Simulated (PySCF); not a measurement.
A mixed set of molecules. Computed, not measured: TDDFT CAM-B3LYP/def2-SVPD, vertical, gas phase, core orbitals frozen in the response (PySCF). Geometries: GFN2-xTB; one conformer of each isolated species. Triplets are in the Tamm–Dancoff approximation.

Task: Rank by computed HOMO–LUMO gap, lowest first.
A. `S=[PH]1CCOCC1`
B. `FC(F)[C@@H]1C[C@H](F)[SiH2]1`
C. `O=C(Cl)c1cc(Cl)cs1`
D. `C[C@@H]1C[Si@H]1C(F)(F)F`
E. `C(c1nn(cp1)CC)#C`
F. `PP1CCPCC1`
G. `O=[PH]1CCSCC1`

Result: C (7.20 eV), E (8.12 eV), F (8.63 eV), A (8.76 eV), G (9.20 eV), D (9.38 eV), B (10.24 eV).

```json
{"SMILES": "O=C(Cl)c1cc(Cl)cs1", "gap (eV)": "7.20", "T1 (eV)": "3.11", "LUMO (eV)": "-1.69", "α (au)": "108.1", "first f ≥ 0.01 (nm)": "277", "S1 (eV)": "4.47", "S1 mainly": "H→L (95%)"}
{"SMILES": "C#Cc1nn(CC)cp1", "gap (eV)": "8.12", "T1 (eV)": "3.63", "LUMO (eV)": "0.23", "α (au)": "109.7", "first f ≥ 0.01 (nm)": "238", "S1 (eV)": "5.21", "S1 mainly": "H→L (82%)"}
{"SMILES": "PP1CCPCC1", "gap (eV)": "8.63", "T1 (eV)": "4.52", "LUMO (eV)": "0.99", "α (au)": "121.9", "first f ≥ 0.01 (nm)": "218", "S1 (eV)": "5.68", "S1 mainly": "H→L (86%)"}
{"SMILES": "S=[PH]1CCOCC1", "gap (eV)": "8.76", "T1 (eV)": "5.38", "LUMO (eV)": "0.90", "α (au)": "95.6", "first f ≥ 0.01 (nm)": "209", "S1 (eV)": "5.81", "S1 mainly": "H→L (62%)"}
{"SMILES": "O=[PH]1CCSCC1", "gap (eV)": "9.20", "T1 (eV)": "5.11", "LUMO (eV)": "0.96", "α (au)": "88.7", "first f ≥ 0.01 (nm)": "198", "S1 (eV)": "5.56", "S1 mainly": "H→L (76%)"}
{"SMILES": "C[C@@H]1C[Si@H]1C(F)(F)F", "gap (eV)": "9.38", "T1 (eV)": "4.97", "LUMO (eV)": "0.80", "α (au)": "77.1", "first f ≥ 0.01 (nm)": "190", "S1 (eV)": "6.25", "S1 mainly": "H→L+1 (78%)"}
{"SMILES": "FC(F)[C@@H]1C[C@H](F)[SiH2]1", "gap (eV)": "10.24", "T1 (eV)": "6.22", "LUMO (eV)": "0.62", "α (au)": "72.8", "first f ≥ 0.01 (nm)": "179", "S1 (eV)": "6.91", "S1 mainly": "H→L (76%)"}
```

H and L stand for HOMO and LUMO.

- `O=C(Cl)c1cc(Cl)cs1`: Löwdin shares by element: HOMO carbon 37% or more, chlorine 22% or more, sulfur 15% (atoms not listed hold the other 25%); LUMO carbon 46% or more, oxygen 15% (atoms not listed hold the other 38%).
- `C#Cc1nn(CC)cp1`: Löwdin shares by element: HOMO carbon 30% or more, phosphorus 27%, nitrogen 14% or more (atoms not listed hold the other 29%); LUMO carbon 40% or more, phosphorus 35% (atoms not listed hold the other 25%).
- `PP1CCPCC1`: Löwdin shares by element: HOMO phosphorus 76% or more, carbon 14% or more; LUMO phosphorus 44% or more, carbon 11% or more (atoms not listed hold the other 45%).
- `S=[PH]1CCOCC1`: Löwdin shares by element: HOMO sulfur 73%, phosphorus 15%, carbon 8% or more; LUMO carbon 20% or more, sulfur 13%, hydrogen 10% or more (atoms not listed hold the other 56%).
- `O=[PH]1CCSCC1`: Löwdin shares by element: HOMO sulfur 70%, carbon 17% or more; LUMO sulfur 55%, carbon 12% or more, hydrogen 5% or more (atoms not listed hold the other 27%).
- `C[C@@H]1C[Si@H]1C(F)(F)F`: Löwdin shares by element: HOMO carbon 53% or more, silicon 29% (atoms not listed hold the other 19%); LUMO silicon 32%, carbon 22% or more, hydrogen 13% or more (atoms not listed hold the other 34%).
- `FC(F)[C@@H]1C[C@H](F)[SiH2]1`: Löwdin shares by element: HOMO carbon 38% or more, fluorine 20% or more, silicon 20% (atoms not listed hold the other 21%); LUMO silicon 38%, hydrogen 22% or more, carbon 11% or more (atoms not listed hold the other 29%).

Time and hardware: 7 timed runs behind this (TDDFT CAM-B3LYP/def2-SVPD; inputs of 11 to 18 atoms) took 32 s to 1.9 min of wall time each (median 59 s), on one thread of various AMD EPYC and Arm Neoverse processors (where recorded). Some hosts were shared with other jobs.
